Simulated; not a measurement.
Reactions of `[CH3][Sc]([CH3])[F]`.

Program: an electronic-structure code. Geometries: PBE0-D4/def2-TZVP. ΔE: electronic, gas phase. CBS: MP2 limit from def2 TZ/QZ plus the TZ coupled-cluster correction, frozen cores. This one scheme is used for every species. Elements past krypton have def2 core potentials. For I, Sc outer-core shells are correlated without core-valence functions, which leaves a few kJ/mol of doubt a bond. Scalar relativity is left out up to krypton. Each species was taken in one conformer, which may not be the lowest.

```tsv
reaction	CCSD(T)/CBS(def2) (kJ/mol)
`[CH3][Sc]([CH3])[F]` + `FI` → `[CH3][Sc]([F])[F]` + `CI`	-360
`[CH3][Sc]([CH3])[F]` + `F[BH][AlH][F]` → `[CH3][Sc]([F])[F]` + `C[BH][AlH][F]`	?
`[CH3][Sc]([CH3])[F]` + CH₄ → `[CH3][Sc]([CH3])[CH3]` + H–F	254
`[CH3][Sc]([CH3])[F]` + H–F → `[CH3][Sc]([F])[F]` + CH₄	?
`[CH3][Sc]([CH3])[F]` + NH₃ → `[CH3][Sc]([CH3])[NH2]` + H–F	123
`[CH3][Sc]([CH3])[F]` + HCl → `[CH3][Sc]([CH3])[Cl]` + H–F	1
`[CH3][Sc]([CH3])[F]` + HCl → `[CH3][Sc]([F])[Cl]` + CH₄	-246
```

(1) Fill in the missing values. (Best estimate.)

Largest T1 diagnostic: 0.016, for `[CH3][Sc]([F])[F]`.

Results:

(1) The calculation gave: `[CH3][Sc]([CH3])[F]` + `F[BH][AlH][F]` → `[CH3][Sc]([F])[F]` + `C[BH][AlH][F]`: -117.4 kJ/mol; `[CH3][Sc]([CH3])[F]` + H–F → `[CH3][Sc]([F])[F]` + CH₄: -248.1 kJ/mol.

Wall-clock times of runs on species here (2 to 13 atoms): PBE0-D4/def2-TZVP relaxation (14 runs), 0.65 s to 1.9 min each; PBE0-D4/def2-TZVP vibrational analysis (14 runs), 1.2 s to 3.1 min each. They ran on 2 to 4 threads of various AMD EPYC, Arm Neoverse and Intel Xeon processors (where recorded). Some hosts were shared with other jobs. The program was a development build.
